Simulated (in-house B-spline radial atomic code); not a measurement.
Ionisation energies along the 35-electron series, configuration [Ar] 3d10 4s2 4p5, as differences of self-consistent energies. NIST's values go from ground level to ground level; the uncertainty of those that are theory runs from under 0.1 % in few-electron ions to several per cent in heavy many-electron ones. Computed with a radial B-spline atomic code at the basis-set limit: non-relativistic Hartree-Fock, average of the configuration, point nuclei.

For ions that NIST doesn't list, the configuration is carried over from the isoelectronic series.

This level leaves out relativity, spin-orbit splitting included, which matters for heavy ions.

```tsv
ion	configuration after	ionisation energy (eV)	IE/(q+1)² (eV)	-ε less Coulomb ΔSCF (eV)	tabulated value (eV)	tabulated kind	computed minus tabulated (eV)
Rf69+	[Ar] 3d10 4s2 4p4	5070.2	1.0347	0.58673	5210	tabulated theory	-140
Db70+	[Ar] 3d10 4s2 4p4	5203.5	1.0322	0.58717	5350	tabulated theory	-146
Sg71+	[Ar] 3d10 4s2 4p4	?	?	?	?	tabulated theory	?
Bh72+	[Ar] 3d10 4s2 4p4	5475.2	1.0274	0.58803	5640	tabulated theory	-165
Hs73+	[Ar] 3d10 4s2 4p4	5613.6	1.0251	0.58845	5780	tabulated theory	-166
Mt74+	[Ar] 3d10 4s2 4p4	5753.7	1.0229	0.58887	5930	tabulated theory	-176
Ds75+	[Ar] 3d10 4s2 4p4	5895.5	1.0207	0.58927	6080	tabulated theory	-185
Rg76+	[Ar] 3d10 4s2 4p4	6039.0	1.0185	0.58968	-	-	-
Cn77+	[Ar] 3d10 4s2 4p4	?	?	?	-	-	-
Fl79+	[Ar] 3d10 4s2 4p4	?	?	?	-	-	-
Mc80+	[Ar] 3d10 4s2 4p4	6630.0	1.0105	0.59123	-	-	-
Lv81+	[Ar] 3d10 4s2 4p4	6782.0	1.0086	0.5916	-	-	-
Ts82+	[Ar] 3d10 4s2 4p4	6935.7	1.0068	0.59197	-	-	-
Og83+	[Ar] 3d10 4s2 4p4	7091.1	1.005	0.59233	-	-	-
```

Task: Fill in the row of Sg71+.

Result: ionisation energy (eV): 5338.5; IE/(q+1)² (eV): 1.0298; -ε less Coulomb ΔSCF (eV): 0.5876; tabulated value (eV): 5490; computed minus tabulated (eV): -151.

Task: Fill in the row of Cn77+.

Result: ionisation energy (eV): 6184.2; IE/(q+1)² (eV): 1.0165; -ε less Coulomb ΔSCF (eV): 0.59007.

Task: Fill in the row of Fl79+.

Result: ionisation energy (eV): 6479.7; IE/(q+1)² (eV): 1.0124; -ε less Coulomb ΔSCF (eV): 0.59085.

Run times: 28 timed runs behind this took 0.04 to 0.13 s of wall time each (median 0.07 s), on one thread (processor not recorded).
